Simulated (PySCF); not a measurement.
**Structure revision by computed shifts**

A compound C5H4O2 gives the data below (simulated from a calculation) and was assigned the structure `O=Cc1ccoc1`.

$^{13}$C{$^{1}$H} NMR (computed): δ 184.5 (CH), 161.7 (C), 153.5 (CH), 122.3 (CH), 119.1 (CH).

$^{1}$H NMR (400 MHz, computed): δ 10.14 (s, 1H), 7.70 (m, 1H), 7.56 (m, 1H), 6.80 (m, 1H).

- PBE0-D3(BJ)/def2-TZVP structure
- shielding tensors at B97-2/pcSseg-2 (GIAO)
- code: PySCF 2.14
- non-relativistic Hamiltonian, one conformer, no solvent model

Shifts are taken against calculated references (same method and geometry level): $^{1}$H, $^{13}$C vs TMS.

(1) Compare with the shifts computed for the proposed structure, pairing carbons in order of shift.

(2) Which isomer fits?

## Answers

(1) Mapped SMILES: `[O:1]=[CH:2][c:3]1[cH:4][cH:5][o:6][cH:7]1`. Hydrogens are named by the atom that carries them.

```tsv
atom	computed for proposal	given list	difference
C2	191.0	184.5	+6.5
C7	153.5	161.7	-8.2
C5	149.7	153.5	-3.8
C3	134.4	122.3	+12.1
C4	117.1	119.1	-2.0
```

The rms difference is 7.4 ppm and the largest +12.1 ppm at C3 (substituted aromatic carbon). The carbon types in order of shift don't match either: CH, CH, CH, C, CH for the proposal against CH, C, CH, CH, CH in the data. The proposal doesn't fit.

(2) `InChI=1S/C5H4O2/c6-4-5-2-1-3-7-5/h1-4H`.

Carbon types of the structure: 1 × C, 4 × CH, which accounts for all hydrogens. δC 184.5: aldehyde carbonyl carbon; low-lying n→π* states of the double bond to the heteroatom give a large paramagnetic term (-246 ppm). δC 153.5: aromatic CH next to the ring oxygen. δC 122.3, 119.1: aromatic CH. δH 10.14: hydrogen on an aldehyde carbonyl carbon; deshielded by the polar, anisotropic C=O bond.

The data come from this structure; uniqueness wasn't tested.

Shifts are as computed. Against solution values, carbons near 30 ppm lie about +3 ppm off and those near 130 ppm about +7 ppm. Of 1309 compounds with measured shifts, 239 miss one by over three times the rms of a fit or turn the order of signals round; such compounds aren't used in these exercises. No couplings were computed; multiplicities are counted from neighbouring protons, with m where these are inequivalent, close in shift, in a saturated or five-membered ring or joined by F or P, and br s for small geminal =CH2 splittings.

Cost: of two timed runs behind this (B97-2/pcSseg-2 NMR shielding; inputs of 11 atoms), the shorter took 41 s of wall time and the longer 49 s, on 1 to 2 threads of AMD EPYC or Arm Neoverse V2. The hosts were shared with other jobs.
